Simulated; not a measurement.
Species: Rb2+. Configuration: [Ar] 3d10 4s2 4p5.

Calculated with a radial shooting solver on a logarithmic mesh with Libxc functionals: scalar-relativistic Kohn-Sham, exchange-only r2SCAN, spin-polarised, spherical densities, finite nucleus; open shells are filled with parallel spins first (spin-orbit coupling, left out, can overturn this in heavy ions); meta-GGA in the generalised Kohn-Sham scheme; Fermi nuclear charge, rms radius 4.2036 fm.

Energy parts (hartree):
part                   energy
total             -2978.75433
kinetic            3052.46096
electron-nucleus  -7157.04886
Hartree            1224.59200
exchange            -98.75843

Orbitals (lengths in bohr, moments of r in powers of bohr; r(90%) holds 90 % of the orbital's charge):
\begin{tabular}{lrrr}
orbital & occ. & eigenvalue (hartree) & r(90%) \\ \hline
1s up & 1 & -554.6013 & 0.0721 \\
1s down & 1 & -554.5958 & 0.0721 \\
2s up & 1 & -75.08738 & 0.275 \\
2s down & 1 & -75.08621 & 0.275 \\
2p up & 3 & -66.55608 & 0.253 \\
2p down & 3 & -66.55191 & 0.253 \\
3s up & 1 & -11.92524 & 0.755 \\
3s down & 1 & -11.92018 & 0.755 \\
3p up & 3 & -9.14846 & 0.787 \\
3p down & 3 & -9.14225 & 0.786 \\
3d up & 5 & -4.57473 & 0.854 \\
3d down & 5 & -4.56676 & 0.852 \\
4s up & 1 & -1.88491 & 2.10 \\
4s down & 1 & -1.82883 & 2.11 \\
4p up & 3 & -1.24748 & 2.43 \\
4p down & 2 & -1.19409 & 2.46 \\
\end{tabular}

The highest occupied level is 4p down at -32.493 eV. The density falls to 0.001 e/bohr^3 at r = 3.40 bohr.

The run behind this took 0.18 s of wall time on one thread (processor not recorded).
